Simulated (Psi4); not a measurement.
The Psi4 input:
```
memory 2 GB

molecule mol {
1 2
  Si   -0.025752   -0.649818    0.028474
  Cl    1.719951    0.296960    0.031048
  Cl   -3.356687    1.505880   -0.154108
  H    -0.093101   -1.563016    1.200824
  H    -0.034800   -1.664367   -1.059403
}

set basis sto-3g
set reference uks

energy('m06-2x')
print_variables()
```

### Question
What does this run give for the total energy, nuclear repulsion energy, <S^2>, number of basis functions?

### Answer

The total energy is -1197.3865 Eh and the nuclear repulsion energy is 144.7691 Eh. The <S^2> comes out as 0.752. The number of basis functions is 29.

These values belong to the state on which the SCF converged, which isn't shown to be the lowest.
